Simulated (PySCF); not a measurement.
PySCF input for C3H6N2Si, SMILES C(/C=N/[SiH3])C#N, PBE/def2-TZVP. Geometry: ωB97X-D3(BJ)/def2-SVP. The structure was generated by enumeration; whether it is a known compound was not checked. The values are those of a single conformer.

```python
import numpy as np
from pyscf import gto, scf, dft, lo
from pyscf.data import radii
from pyscf.prop.polarizability import rks as pol

mol = gto.M(
    atom='''
    N    -3.35796023    0.82181438   -0.72093079
    C    -2.52225392    0.38196497   -0.05467961
    C    -1.43858100   -0.17829649    0.76212538
    C    -0.12781534   -0.28582129   -0.00153482
    N     0.97637630   -0.05245862    0.56118759
    Si    2.53729753   -0.20107649   -0.24568071
    H    -1.27856014    0.43278385    1.66226319
    H    -1.74090019   -1.18798007    1.09085167
    H    -0.23013931   -0.60337825   -1.06282293
    H     3.21618060    1.12042736   -0.18721101
    H     2.37314320   -0.62670106   -1.67205404
    H     3.34109963   -1.21265463    0.49123968
    ''',
    basis='def2-TZVP',
    charge=0,
    spin=0,
    max_memory=1600,
    verbose=4,
)
mf = dft.RKS(mol, xc='pbe').density_fit(auxbasis='def2-universal-jkfit')
mf.grids.level = 3
mf.conv_tol = 1e-10
mf.max_cycle = 100
mf.kernel()
mf.analyze()

# [left out here: the lines that compute and print the populations, bond orders, multipoles, ESP charges and polarizability]
```

It prints:

```
[...]
MO #185 energy= 3.66988425750168   occ= 0
MO #186 energy= 3.71437643256396   occ= 0
MO #187 energy= 3.76986047496862   occ= 0
MO #188 energy= 3.85975719767995   occ= 0
MO #189 energy= 3.87079423147377   occ= 0
MO #190 energy= 3.87552727567994   occ= 0
MO #191 energy= 3.94073116585409   occ= 0
MO #192 energy= 3.98725117111121   occ= 0
MO #193 energy= 4.05304446036043   occ= 0
MO #194 energy= 4.12057088461123   occ= 0
MO #195 energy= 4.21454623477094   occ= 0
MO #196 energy= 4.27116590180963   occ= 0
MO #197 energy= 4.36005471860203   occ= 0
MO #198 energy= 4.42656884615012   occ= 0
MO #199 energy= 4.44068726339328   occ= 0
MO #200 energy= 4.45161021304702   occ= 0
MO #201 energy= 4.53549144762038   occ= 0
MO #202 energy= 4.59224368005787   occ= 0
MO #203 energy= 4.60454570639217   occ= 0
MO #204 energy= 4.62172937009773   occ= 0
MO #205 energy= 4.70505361033896   occ= 0
MO #206 energy= 4.75917492364412   occ= 0
MO #207 energy= 4.82607894280569   occ= 0
MO #208 energy= 4.89433475053718   occ= 0
MO #209 energy= 5.04539707865127   occ= 0
MO #210 energy= 5.05845930043879   occ= 0
MO #211 energy= 5.16844701762891   occ= 0
MO #212 energy= 5.19814433177902   occ= 0
MO #213 energy= 5.30210004904233   occ= 0
MO #214 energy= 5.36749473455474   occ= 0
MO #215 energy= 5.40781602367928   occ= 0
MO #216 energy= 5.49566052626752   occ= 0
MO #217 energy= 5.59810665149385   occ= 0
MO #218 energy= 5.64364208490826   occ= 0
MO #219 energy= 5.92878087978151   occ= 0
MO #220 energy= 6.01990659656749   occ= 0
MO #221 energy= 6.08320284143464   occ= 0
MO #222 energy= 6.44248200245165   occ= 0
MO #223 energy= 10.9030342063455   occ= 0
MO #224 energy= 22.170635438487    occ= 0
MO #225 energy= 22.3457963233189   occ= 0
MO #226 energy= 23.0224220433248   occ= 0
MO #227 energy= 31.7592609776354   occ= 0
MO #228 energy= 31.8051486642206   occ= 0
 ** Mulliken pop on meta-lowdin orthogonal AOs  **
 ** Mulliken pop  **
pop of  0 N 1s            1.99989
pop of  0 N 2s            1.57241
pop of  0 N 3s            0.01650
pop of  0 N 4s            0.00041
pop of  0 N 5s            0.00010
pop of  0 N 2px           1.27470
pop of  0 N 2py           1.13231
pop of  0 N 2pz           1.19167
pop of  0 N 3px           0.00141
pop of  0 N 3py           0.00075
pop of  0 N 3pz           0.00105
pop of  0 N 4px           0.00087
pop of  0 N 4py           0.00032
pop of  0 N 4pz           0.00056
pop of  0 N 3dxy          0.00321
pop of  0 N 3dyz          0.00215
pop of  0 N 3dz^2         0.00161
pop of  0 N 3dxz          0.00560
pop of  0 N 3dx2-y2       0.00240
pop of  0 N 4dxy          0.00010
pop of  0 N 4dyz          0.00007
pop of  0 N 4dz^2         0.00001
pop of  0 N 4dxz          0.00022
pop of  0 N 4dx2-y2       0.00006
pop of  0 N 4f-3          0.00021
pop of  0 N 4f-2          0.00041
pop of  0 N 4f-1          0.00004
pop of  0 N 4f+0          0.00017
pop of  0 N 4f+1          0.00014
pop of  0 N 4f+2          0.00022
pop of  0 N 4f+3          0.00004
pop of  1 C 1s            1.99985
pop of  1 C 2s            0.94863
pop of  1 C 3s            0.01070
pop of  1 C 4s            0.00073
pop of  1 C 5s            0.00019
pop of  1 C 2px           0.98147
pop of  1 C 2py           0.95964
pop of  1 C 2pz           0.97202
pop of  1 C 3px           0.00894
pop of  1 C 3py           0.00382
pop of  1 C 3pz           0.00677
pop of  1 C 4px           0.00050
pop of  1 C 4py           0.00032
pop of  1 C 4pz           0.00049
pop of  1 C 3dxy          0.00093
pop of  1 C 3dyz          0.00080
pop of  1 C 3dz^2         0.00081
pop of  1 C 3dxz          0.00147
pop of  1 C 3dx2-y2       0.00092
pop of  1 C 4dxy          0.00023
pop of  1 C 4dyz          0.00015
pop of  1 C 4dz^2         0.00031
pop of  1 C 4dxz          0.00020
pop of  1 C 4dx2-y2       0.00027
pop of  1 C 4f-3          0.00086
pop of  1 C 4f-2          0.00154
pop of  1 C 4f-1          0.00023
pop of  1 C 4f+0          0.00067
pop of  1 C 4f+1          0.00078
pop of  1 C 4f+2          0.00096
pop of  1 C 4f+3          0.00037
pop of  2 C 1s            1.99985
pop of  2 C 2s            1.00847
pop of  2 C 3s            0.00305
pop of  2 C 4s            0.00250
pop of  2 C 5s            0.00022
pop of  2 C 2px           1.00531
pop of  2 C 2py           1.12341
pop of  2 C 2pz           1.08487
pop of  2 C 3px           0.00435
pop of  2 C 3py           0.00291
pop of  2 C 3pz           0.00345
pop of  2 C 4px           0.00155
pop of  2 C 4py           0.00069
pop of  2 C 4pz           0.00091
pop of  2 C 3dxy          0.00084
pop of  2 C 3dyz          0.00093
pop of  2 C 3dz^2         0.00055
pop of  2 C 3dxz          0.00156
pop of  2 C 3dx2-y2       0.00098
pop of  2 C 4dxy          0.00009
pop of  2 C 4dyz          0.00022
pop of  2 C 4dz^2         0.00026
pop of  2 C 4dxz          0.00019
pop of  2 C 4dx2-y2       0.00034
pop of  2 C 4f-3          0.00014
pop of  2 C 4f-2          0.00037
pop of  2 C 4f-1          0.00049
pop of  2 C 4f+0          0.00014
pop of  2 C 4f+1          0.00009
pop of  2 C 4f+2          0.00100
pop of  2 C 4f+3          0.00021
pop of  3 C 1s            1.99986
pop of  3 C 2s            0.99738
pop of  3 C 3s            0.00495
pop of  3 C 4s            0.00124
pop of  3 C 5s            0.00020
pop of  3 C 2px           0.95148
pop of  3 C 2py           0.88480
pop of  3 C 2pz           1.05465
pop of  3 C 3px           0.00483
pop of  3 C 3py           0.00282
pop of  3 C 3pz           0.00613
pop of  3 C 4px           0.00152
pop of  3 C 4py           0.00045
pop of  3 C 4pz           0.00056
pop of  3 C 3dxy          0.00157
pop of  3 C 3dyz          0.00060
pop of  3 C 3dz^2         0.00130
pop of  3 C 3dxz          0.00255
pop of  3 C 3dx2-y2       0.00223
pop of  3 C 4dxy          0.00012
pop of  3 C 4dyz          0.00014
pop of  3 C 4dz^2         0.00035
pop of  3 C 4dxz          0.00030
pop of  3 C 4dx2-y2       0.00011
pop of  3 C 4f-3          0.00034
pop of  3 C 4f-2          0.00010
pop of  3 C 4f-1          0.00032
pop of  3 C 4f+0          0.00051
pop of  3 C 4f+1          0.00012
pop of  3 C 4f+2          0.00060
pop of  3 C 4f+3          0.00054
pop of  4 N 1s            1.99989
pop of  4 N 2s            1.41746
pop of  4 N 3s            0.00702
pop of  4 N 4s            0.00157
pop of  4 N 5s            0.00013
pop of  4 N 2px           1.23890
pop of  4 N 2py           1.15994
pop of  4 N 2pz           1.57841
pop of  4 N 3px           0.00297
pop of  4 N 3py           0.00251
pop of  4 N 3pz           0.01118
pop of  4 N 4px           0.00076
pop of  4 N 4py           0.00025
pop of  4 N 4pz           0.00074
pop of  4 N 3dxy          0.00052
pop of  4 N 3dyz          0.00222
pop of  4 N 3dz^2         0.00209
pop of  4 N 3dxz          0.00357
pop of  4 N 3dx2-y2       0.00230
pop of  4 N 4dxy          0.00016
pop of  4 N 4dyz          0.00014
pop of  4 N 4dz^2         0.00009
pop of  4 N 4dxz          0.00045
pop of  4 N 4dx2-y2       0.00037
pop of  4 N 4f-3          0.00027
pop of  4 N 4f-2          0.00003
pop of  4 N 4f-1          0.00001
pop of  4 N 4f+0          0.00025
pop of  4 N 4f+1          0.00012
pop of  4 N 4f+2          0.00058
pop of  4 N 4f+3          0.00039
pop of  5 Si 1s           1.99998
pop of  5 Si 2s           1.99955
pop of  5 Si 3s           1.07480
pop of  5 Si 4s           0.00558
pop of  5 Si 5s           0.00029
pop of  5 Si 2px          1.99978
pop of  5 Si 2py          1.99979
pop of  5 Si 2pz          1.99978
pop of  5 Si 3px          0.63319
pop of  5 Si 3py          0.85926
pop of  5 Si 3pz          0.79543
pop of  5 Si 4px          0.01025
pop of  5 Si 4py          0.01003
pop of  5 Si 4pz          0.01118
pop of  5 Si 5px          0.00101
pop of  5 Si 5py          0.00042
pop of  5 Si 5pz          0.00072
pop of  5 Si 6px          0.00012
pop of  5 Si 6py          0.00007
pop of  5 Si 6pz          0.00009
pop of  5 Si 3dxy         0.00952
pop of  5 Si 3dyz         0.00420
pop of  5 Si 3dz^2        0.00915
pop of  5 Si 3dxz         0.00710
pop of  5 Si 3dx2-y2      0.00567
pop of  5 Si 4dxy         0.00171
pop of  5 Si 4dyz         0.00086
pop of  5 Si 4dz^2        0.00210
pop of  5 Si 4dxz         0.00141
pop of  5 Si 4dx2-y2      0.00096
pop of  5 Si 4f-3         0.00019
pop of  5 Si 4f-2         0.00024
pop of  5 Si 4f-1         0.00046
pop of  5 Si 4f+0         0.00070
pop of  5 Si 4f+1         0.00024
pop of  5 Si 4f+2         0.00012
pop of  5 Si 4f+3         0.00071
pop of  6 H 1s            0.82050
pop of  6 H 2s            0.00678
pop of  6 H 3s            0.00321
pop of  6 H 2px           0.00014
pop of  6 H 2py           0.00020
pop of  6 H 2pz           0.00043
pop of  7 H 1s            0.82061
pop of  7 H 2s            0.00531
pop of  7 H 3s            0.00295
pop of  7 H 2px           0.00019
pop of  7 H 2py           0.00053
pop of  7 H 2pz           0.00014
pop of  8 H 1s            0.90199
pop of  8 H 2s            0.00581
pop of  8 H 3s            0.00330
pop of  8 H 2px           0.00026
pop of  8 H 2py           0.00012
pop of  8 H 2pz           0.00087
pop of  9 H 1s            1.06726
pop of  9 H 2s            0.00375
pop of  9 H 3s            0.00064
pop of  9 H 2px           0.00073
pop of  9 H 2py           0.00309
pop of  9 H 2pz           0.00005
pop of  10 H 1s           1.09517
pop of  10 H 2s           0.00399
pop of  10 H 3s           0.00127
pop of  10 H 2px          0.00026
pop of  10 H 2py          0.00030
pop of  10 H 2pz          0.00326
pop of  11 H 1s           1.06907
pop of  11 H 2s           0.00366
pop of  11 H 3s           0.00064
pop of  11 H 2px          0.00102
pop of  11 H 2py          0.00176
pop of  11 H 2pz          0.00105
 [note: PySCF takes these on meta-Lowdin orbitals]
 ** Mulliken atomic charges  **
charge of    0N =     -0.20960
charge of    1C =      0.09445
charge of    2C =     -0.24993
charge of    3C =      0.07733
charge of    4N =     -0.43530
charge of    5Si =      0.55336
charge of    6H =      0.16874
charge of    7H =      0.17027
charge of    8H =      0.08765
charge of    9H =     -0.07551
charge of   10H =     -0.10425
charge of   11H =     -0.07721
Dipole moment(X, Y, Z, Debye):  2.18129, -1.81723,  1.17395
Mulliken charges [ 0.0623 -0.3171  0.0183 -0.1015 -0.207   0.2379  0.1423  0.1489  0.0911
 -0.0158 -0.0409 -0.0185] spin [0. 0. 0. 0. 0. 0. 0. 0. 0. 0. 0. 0.]
lowdin charges [ 0.0719 -0.2092 -0.2246 -0.2297  0.0045  0.2091  0.1738  0.18    0.1269
 -0.0307 -0.0402 -0.0317] spin [0. 0. 0. 0. 0. 0. 0. 0. 0. 0. 0. 0.]
meta_lowdin charges [-0.2096  0.0945 -0.2499  0.0773 -0.4353  0.5534  0.1687  0.1703  0.0877
 -0.0755 -0.1042 -0.0772] spin [0. 0. 0. 0. 0. 0. 0. 0. 0. 0. 0. 0.]
IAO charges [-0.2329  0.1307 -0.3288  0.068  -0.5062  0.7014  0.2024  0.2013  0.1115
 -0.1053 -0.1349 -0.1071] spin [0. 0. 0. 0. 0. 0. 0. 0. 0. 0. 0. 0.]
bond order N1-C2: Mayer 3.120, Wiberg (Lowdin) 3.335
bond order N1-C3: Mayer 0.018, Wiberg (Lowdin) 0.237
bond order C2-C3: Mayer 0.979, Wiberg (Lowdin) 1.298
bond order C2-C4: Mayer 0.025, Wiberg (Lowdin) 0.178
bond order C3-C4: Mayer 0.927, Wiberg (Lowdin) 1.194
bond order C3-N5: Mayer -0.069, Wiberg (Lowdin) 0.204
bond order C4-N5: Mayer 2.014, Wiberg (Lowdin) 2.341
bond order C4-Si6: Mayer 0.095, Wiberg (Lowdin) 0.329
bond order N5-Si6: Mayer 1.070, Wiberg (Lowdin) 1.324
bond order C3-H7: Mayer 0.908, Wiberg (Lowdin) 0.805
bond order C3-H8: Mayer 0.907, Wiberg (Lowdin) 0.793
bond order C4-H9: Mayer 0.940, Wiberg (Lowdin) 0.838
bond order Si6-H10: Mayer 0.940, Wiberg (Lowdin) 0.958
bond order Si6-H11: Mayer 0.918, Wiberg (Lowdin) 0.949
bond order Si6-H12: Mayer 0.939, Wiberg (Lowdin) 0.957
dipole / D [ 2.1813 -1.8172  1.1739] traceless quadrupole (Buckingham) / D A [[-10.8902   7.5996 -10.759 ]
 [  7.5996   5.9818   1.3483]
 [-10.759    1.3483   4.9085]]
ESP charges [-0.4688  0.451  -0.6024  0.5253 -0.498   0.2708  0.2258  0.2172 -0.005
 -0.0194 -0.0705 -0.0261]
Isotropic polarizability 76.9242359892
Polarizability anisotropy 45.7326074717
```

Self-consistency was reached. The polarizabilities are in bohr³. The printed anisotropy is formed from the diagonal elements of the tensor alone, so it depends on the molecule's orientation; the off-diagonal elements here (xy −5.19, xz 5.46, yz −1.59 bohr³) make the rotation-invariant anisotropy somewhat larger.
